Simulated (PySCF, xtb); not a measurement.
Al(H)2(Cl)(HOMe) (CH6AlClO), SMILES CO.[AlH2][Cl] (of its parts, which are bonded in the computed structure), neutral, multiplicity 1.

Harmonic wavenumbers (cm⁻¹) from GFN2-xTB (xtb 6.7.1) at its own minimum, in rising order: 14, 60, 149, 201, 329, 392, 413, 498, 525, 689, 804, 1014, 1040, 1129, 1251, 1400, 1460, 1461, 1713, 1746, 2997, 2999, 3047, 3475.

What does PBE0-D3(BJ)/def2-SVP in PySCF give at its own minimum? (Estimate from the structure and the level; the computed values follow.)

64, 89, 144, 234, 331, 411, 491, 514, 530, 715, 788, 1068, 1109, 1178, 1352, 1459, 1477, 1481, 1915, 1921, 3071, 3182, 3209, 3874. Paired by order, the mean absolute difference is 77 cm⁻¹ and the zero-point energies are 41.2 and 43.8 kcal/mol.
